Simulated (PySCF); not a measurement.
Here is a job for PySCF.
```python
from pyscf import gto, scf, dft

mol = gto.Mole()
mol.atom = '''
    Se   -0.00300693    0.00470149    0.44248318
    Cl    1.06172155   -1.32656609   -0.82096840
    Cl    1.81230429    1.45883554    0.39654014
    Cl   -1.05027581    1.30867012   -0.86332068
    Cl   -1.81773616   -1.45034255    0.40278258
'''
mol.basis = '6-31g'
mol.verbose = 4
mol.build()

mf = dft.RKS(mol)
mf.xc = 'camb3lyp'
mf = mf.density_fit(auxbasis='def2-universal-jkfit')
mf.kernel()
```

Q: What HOMO energy does PySCF with DF-CAMB3LYP/6-31G give?

A: -9.79 eV

Q: Predict the HOMO-LUMO gap from DF-CAMB3LYP/6-31G.

A: 6.00 eV

Q: Predict the nuclear repulsion energy from DF-CAMB3LYP/6-31G.

A: 824.7794 Eh
